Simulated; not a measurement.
The numbers below are computed, except where a source is named.
Species: Po XIII. Configuration: [Xe] 4f14 5d4 (the NIST ground configuration).

Level of theory: scalar-relativistic Kohn-Sham, BLYP, spin-polarised, spherical densities, finite nucleus; open shells are filled with parallel spins first (spin-orbit coupling, left out, can overturn this in heavy ions); Fermi nuclear charge, rms radius 5.5628 fm (a radial shooting solver on a logarithmic mesh with Libxc functionals).

Energy parts (Ry):
total: -44286.9633
kinetic: 50386.8536
electron-nucleus: -109671.6608
Hartree: 15790.1194
exchange-correlation: -792.2755

Orbitals (lengths in bohr, moments of r in powers of bohr; r(90%) holds 90 % of the orbital's charge):
orbital	occ.	eigenvalue (Ry)	<1/r>	<r^2>	r(90%)	<r>
1s up	1	-6867.440	105.2	0.0003356	0.0285	0.01554
1s down	1	-6867.440	105.2	0.0003356	0.0285	0.01554
2s up	1	-1252.679	24.73	0.005074	0.102	0.06539
2s down	1	-1252.629	24.73	0.005074	0.102	0.06539
2p up	3	-1071.392	21.54	0.004358	0.0974	0.05967
2p down	3	-1071.351	21.54	0.004357	0.0974	0.05967
3s up	1	-315.8997	9.163	0.03257	0.248	0.1687
3s down	1	-315.8792	9.163	0.03257	0.248	0.1687
3p up	3	-264.2599	8.243	0.03394	0.256	0.1710
3p down	3	-264.2374	8.243	0.03393	0.256	0.1710
3d up	5	-213.1025	7.721	0.02812	0.240	0.1551
3d down	5	-213.0656	7.721	0.02812	0.240	0.1551
4s up	1	-85.35456	3.963	0.1542	0.529	0.3698
4s down	1	-85.30648	3.962	0.1542	0.529	0.3698
4p up	3	-68.40637	3.552	0.1770	0.571	0.3948
4p down	3	-68.36072	3.551	0.1769	0.571	0.3948
4d up	5	-49.25966	3.201	0.1967	0.614	0.4132
4d down	5	-49.20588	3.202	0.1964	0.613	0.4129
4f up	7	-28.22768	2.831	0.2143	0.669	0.4252
4f down	7	-28.16272	2.836	0.2129	0.666	0.4241
5s up	1	-27.59142	1.742	0.6924	1.11	0.7881
5s down	1	-27.31199	1.753	0.6876	1.11	0.7851
5p up	3	-22.48620	1.534	0.8554	1.24	0.8750
5p down	3	-22.16398	1.541	0.8521	1.24	0.8728
5d up	4	-16.48523	1.294	1.152	1.45	1.012
5d down	0	-16.14694	1.293	1.160	1.46	1.015

The highest occupied level is 5d up at -224.29 eV. The electron density at the nucleus is 3.489e+06 e/bohr^3 (large components only).

Run time: the calculation behind this took 0.29 s (wall time) on one thread (processor not recorded).
